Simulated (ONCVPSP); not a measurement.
## Pseudopotential generation for Am (Z = 95): ONCV, PBEsol, fully relativistic.

- Element: americium
- Generator: ONCVPSP 4.0.1
- Type: optimised norm-conserving Vanderbilt (ONCV)
- Functional: PBEsol
- Relativity: fully relativistic
- Frozen core: [Rn] 5f6
- Valence charge: 3
- Reference configuration: 6d1 7s1 (charge +1)
- Partial waves: 7s: rc 2.50 bohr, ncon 4, nbas 9, qcut 2.3 1/bohr, 2 projectors, debl 2.1 Ha; p scattering state at 0.06 Ha: rc 3.65 bohr, ncon 3, nbas 6, qcut 2.1 1/bohr, 2 projectors, debl 0.7 Ha; 6d: rc 4.00 bohr, ncon 5, nbas 9, qcut 4.4 1/bohr, 2 projectors, debl 2.4 Ha
- Local potential: polynomial inside 2.35 bohr (lpopt 5, dvloc0 3 Ha)
- Core correction: Teter function, fcfact 4.25, rcfact 1.35

Open shells are filled in proportion to 2j + 1.

All-electron outer shells of the reference configuration (PBEsol, scalar-relativistic, ld1.x):

```json
{"shell": "5f", "level (eV)": "-12.36", "outermost node (bohr)": "0.41", "outermost maximum (bohr)": "0.95"}
{"shell": "7s", "level (eV)": "-9.77", "outermost node (bohr)": "1.63", "outermost maximum (bohr)": "3.15"}
{"shell": "6d", "level (eV)": "-7.90", "outermost node (bohr)": "1.00", "outermost maximum (bohr)": "2.22"}
```

**Question.** Is a potential produced?

**Answer.** No. ONCVPSP 4.0.1 stopped with "optimize: ERROR ps0norm > uunorm, code will stop": the continuity conditions at rc already need more norm inside rc than the all-electron wave has, so norm conservation cannot be met. It happened in the s channel.

Timing: the ONCVPSP run behind this lasted 0.86 s of wall time on one thread (processor not recorded).
